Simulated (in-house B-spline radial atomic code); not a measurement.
**One electron outside the [Ar] 3d10 core: Rn57+**

Computed with an all-electron radial atomic-structure program (B-spline basis), no-pair Dirac-Coulomb Hamiltonian, finite nucleus. Rungs: frozen-core Dirac-Hartree-Fock (DHF); Brueckner orbitals from the second-order correlation potential; the same with the Coulomb interaction screened by the core and the hole-particle interaction summed; Breit and QED terms from differences of relaxed Dirac-Fock atoms, where computed. Partial waves beyond l = 6 are extrapolated. The tables show a selection of states; those near core-excited levels, with erratic corrections or far from their DHF start are never shown.

Command:
```bash
python run_mb.py task.json out
```
Settings (nuclear radius in fm, box in bohr, cutoff in hartree):
```
basis_form          2
Z                   86
core_configuration  [Ar] 3d10
rms_radius          5.6915
mass_number         222
speed_of_light      137.036
box_radius          3.641
lmax                6
intervals           57
virtual_cutoff      14792.0
```

Cost of the run: 110 s on 1 thread of Arm Neoverse N1, with other jobs on the host.

Removal energies (eV):

```tsv
state	DHF	second order	screened	Breit + QED	final
4s1/2	3782.08	3784.2	3784.11	-6.32	3777.79
4p1/2	3652.53	3654.83	3654.73	-5.9	3648.83
4p3/2	3425.73	3427.6	3427.53	-3.54	3423.99
4d3/2	3233.24	3235.47	3235.38	-2.48	3232.91
4d5/2	3185.38	3187.43	3187.36	-1.67	3185.69
4f5/2	2982.95	2985.03	2984.97	-	-
4f7/2	2968.93	2970.88	2970.83	-	-
5s1/2	2277.44	?	?	?	?
5p1/2	2214.05	2215.26	2215.19	-2.73	2212.46
5p3/2	2106.43	2107.49	2107.43	-1.67	2105.76
5d3/2	2013.84	2015	2014.94	-1.18	2013.76
5d5/2	1990.4	1991.46	1991.41	-0.766	1990.64
5f5/2	1899.9	1900.79	1900.76	-	-
5f7/2	1892.07	?	?	?	?
5g7/2	1843.47	1844.33	1844.32	-	-
5g9/2	1840.14	1840.98	1840.96	-	-
```

Problem. What does correlation do to 5f7/2?

Solution. It adds 0.8503 eV to the removal energy in second order and 0.8158 eV with screening, giving 1892.89 eV before Breit and QED terms, which weren't computed for this state.

Problem. What does correlation do to 5s1/2?

Solution. It adds 1.123 eV to the removal energy in second order and 1.058 eV with screening; Breit and QED add -2.9 eV, for a final 2275.6 eV.

Problem. How does the lowest state compare with the NIST ionisation energy?

Solution. 4s1/2 is bound by 3777.8 eV, without recoil; NIST lists 3777 ± 3 eV (semi-empirical), a difference of +0.79 eV.

Electric-dipole lines from 4s1/2 (reduced matrix elements in atomic units, length form, static core polarisation, sign of DHF taken positive):

```csv
upper,DHF,+ core polarisation,+ Brueckner,λ (nm),A (s⁻¹)
4p1/2,0.2538,0.2468,0.2466,9.614,6.93e+10
4p3/2,0.3696,0.3599,0.3597,3.5044,1.52e+12
```

Magnetic hyperfine constants per unit nuclear g factor (MHz, nucleus as a uniformly magnetised ball; they apply to isotopes with nuclear spin):

```csv
state,DHF,+ core polarisation,+ Brueckner
4s1/2,3.764e+06,3.873e+06,3.882e+06
4p1/2,1.28e+06,1.319e+06,1.323e+06
4p3/2,110800,113800,114200
5s1/2,1.76e+06,1.805e+06,1.808e+06
5p1/2,605400,621600,622600
5p3/2,53510,54320,54420
```
